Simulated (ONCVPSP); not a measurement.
Building the ONCV potential for Sc (Z = 21) (PBE, scalar-relativistic).

ONCVPSP 4.0.1 input, shortened (lines: element, Z, core and valence counts, functional; n l f; lmax; l rc ep ncon nbas qcut; lloc lpopt rc5 dvloc0; l nproj debl; icmod fcfact rcfact), PBE, scalar-relativistic:

```
  Sc 21.00    3    4        4      upf
    1    0    2.00
    2    0    2.00
    2    1    6.00
    3    0    2.00
    3    1    6.00
    3    2    1.00
    4    0    2.00
    3
    0    1.80    0.00    3    6    6.40
    1    1.85    0.00    4    8    7.10
    2    1.80    0.00    3    8    6.80
    3    1.85    0.29    5    8    6.00
    4    4    1.25    0.00
    0    2    2.70
    1    2    0.50
    2    2    1.00
    3    2    0.50
    3    4.00    1.20
```

In the p channel the program set the typed energies aside and used -1.236, 0.250 Ha.

What the tests gave:

- Cutoffs needed: 20 Ha and 24 Ha (the cutoffs (Ha) at which the residual kinetic energy of the hardest occupied pseudo-wave falls to 1 and 0.1 mHa per electron)
- Ghost test: no bound ghost flagged; GHOST(+) flags only above 600 eV
- Configuration tests: 1 of 4 tests not solved or not reliable
- rms error of d²Exc/dni dnj: 1.82 mHa without and 0.87 mHa with the model core

Generation and tests took about 7.3 s on one core of a shared server CPU.
